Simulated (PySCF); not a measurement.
Bonds: Cu1-C2 1.824 Å, Cu1-Cl8 2.099 Å, C2-N3 1.166 Å, N3-C4 1.406 Å. C4 carries H5, H6, H7.

[PySCF: shieldings: GIAO B3LYP/pcSseg-1 (pcSseg-2 on Cu); PBE0-D3(BJ)/def2-SVP structure; gas phase; relativity neglected; averaged over atoms made equivalent by symmetry, fast rotation or ring inversion; a single conformation]

References, each an isolated molecule treated in the same way: 13C (σ = 179.24 ppm) and 1H (σ = 31.38 ppm) vs TMS; 15N (σ = 263.54 ppm) vs NH3; HCl for 35Cl (σ = 930.46 ppm).

```json
{"atoms": "H5/H6/H7", "nucleus": "1H", "count": "3", "δ (ppm)": "3.33"}
{"atoms": "N3", "nucleus": "15N", "count": "1", "δ (ppm)": "164.3"}
{"atoms": "Cl8", "nucleus": "35Cl", "count": "1", "δ (ppm)": "?"}
{"atoms": "C4", "nucleus": "13C", "count": "1", "δ (ppm)": "?"}
{"atoms": "C2", "nucleus": "13C", "count": "1", "δ (ppm)": "143.8"}
```

Task: Complete the table.

Result: 
- C4: 26.2 ppm, carbon bonded to N, 3 H
- Cl8: -109 ppm, chlorine bonded to Cu

Shifts are as computed, not scaled to solution data. Of 1309 compounds with measured shifts, 239 miss one by over three times the rms of a fit or turn the order of signals round; such compounds aren't used in these exercises. Experimental scales use liquid or dissolved standards, which lie at an offset from isolated NH3 (liquid NH3: subtract about 20 ppm). Unscaled 15N shifts of sp2 nitrogen come out 20 to 40 ppm too high even then.

The B3LYP/pcSseg-1 Cu:pcSseg-2 NMR shielding run behind this (8 atoms in its input) took 14 s on one thread of Arm Neoverse V2, with a peak memory of 0.88 GiB. The host was shared, so the time is rough.
